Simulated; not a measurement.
Results of a calculation; reference values are marked as such.
Problem. The mean radii <r> (bohr) of the occupied orbitals of an atom or ion are listed with their occupations. Level of theory: Dirac Kohn-Sham, AM05, spin-unpolarised, spherical densities, point nucleus (a radial shooting solver on a logarithmic mesh with Libxc functionals).

orbital  occ.      <r>
1s1/2       2  0.01217
2s1/2       2  0.05023
2p1/2       2  0.04025
2p3/2       4  0.05149
3s1/2       2   0.1314
3p1/2       2   0.1229
3p3/2       4   0.1430
3d3/2       4   0.1228
3d5/2       6   0.1285
4s1/2       2   0.2837
4p1/2       2   0.2809
4p3/2       4   0.3195
4d3/2       4   0.3134
4d5/2       6   0.3245
4f5/2       6   0.3077
4f7/2       8   0.3130
5s1/2       2   0.5777
5p1/2       2   0.5960
5p3/2       4   0.6777
5d3/2       4   0.7429
5d5/2       6   0.7711
6s1/2       2    1.279
6p1/2       2    1.429
6p3/2       4    1.712
5f5/2       6    1.136
5f7/2       5    1.184
7s1/2       1    3.527

Name the element and its charge. Open shells, if any, fill j = l - 1/2 first.

Solution. Z = 99, einsteinium, charge +1: Es+ in [Rn] 5f11 7s1. The 1s radius gives Z: for a bare nucleus <r> = (2 gamma + 1)/(2Z) with gamma = sqrt(1 - (Z/c)^2), 0.01203 bohr for Z = 99, and screening makes it slightly larger (0.01217 here). The occupations add up to 98, and the charge is Z minus that.

The run behind this needed 0.35 s of wall time on one thread (processor not recorded).
